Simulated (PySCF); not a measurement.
## A series of derivatives of C1C[SiH2]C1

Parent skeleton `[CH2:1]1[CH2:2][SiH2:3][CH2:4]1`; one hydrogen on atom 1 is replaced by X. Hydrogens on one atom are averaged.

Theoretical values (PySCF): PBE0/pcSseg-1 with gauge-including orbitals, geometry: PBE0-D3(BJ)/def2-SVP. One computed conformer, relativity neglected, no solvent model, rapidly exchanging positions averaged.

References, each an isolated molecule treated in the same way: TMS for ¹³C (σ = 184.41 ppm) and ²⁹Si (σ = 351.99 ppm) and ¹H (σ = 31.27 ppm).

Parent (X = H): C1 25.2, C2/C4 11.5, Si3 -23.9, H(C1) 2.30, H(C2)/H(C4) 1.17, H(Si3) 4.87 ppm. Effects are Δδ = δ(X) − δ(H), positive for deshielding.

(1) Give Δδ (ppm) for X = 2-pyridyl, Ph, isopropenyl, C(S)CH3, 4-pyridyl, propynyl, CH=NMe, ethynyl, BH2.

(2) Which position responds most, and to which substituents?

Results:

(1) 
```
          X                 SMILES     C1  C2/C4    Si3  H(C1)  H(C2)/H(C4)  H(Si3)
  2-pyridyl  c1ccc(C2C[SiH2]C2)nc1  +21.7   +5.4   -2.7  +1.79        +0.42   +0.30
         Ph  c1ccc(C2C[SiH2]C2)cc1  +19.2   +7.1   -4.9  +1.28        +0.42   +0.25
isopropenyl      C=C(C)C1C[SiH2]C1  +18.0   +4.3  -16.9  +0.40        -0.04   -0.22
    C(S)CH3      CC(=S)C1C[SiH2]C1  +28.6   +7.0  -16.4  +1.27        +0.35   -0.20
  4-pyridyl  c1cc(C2C[SiH2]C2)ccn1  +18.4   +6.4   -3.6  +1.23        +0.41   +0.28
   propynyl        CC#CC1C[SiH2]C1   +2.5   +9.0  -12.0  +0.69        +0.21   -0.30
     CH=NMe      C/N=C/C1C[SiH2]C1  +16.6   +0.5  -12.3  +0.60        +0.15   -0.16
    ethynyl         C#CC1C[SiH2]C1   +1.9   +8.6  -10.7  +0.72        +0.28   -0.26
        BH2           BC1C[SiH2]C1   +9.2  -16.4  -11.4  +0.96        -0.58   +0.20
```

(2) C1: from +1.9 ppm with ethynyl to +28.6 ppm with C(S)CH3.

Time and hardware: 10 timed runs behind this (PBE0/pcSseg-1 NMR shielding; inputs of 12 to 22 atoms) needed 7.3 s to 1.7 min of wall time each (median 28 s), on one thread of various Arm Neoverse processors. The hosts were shared with other jobs.
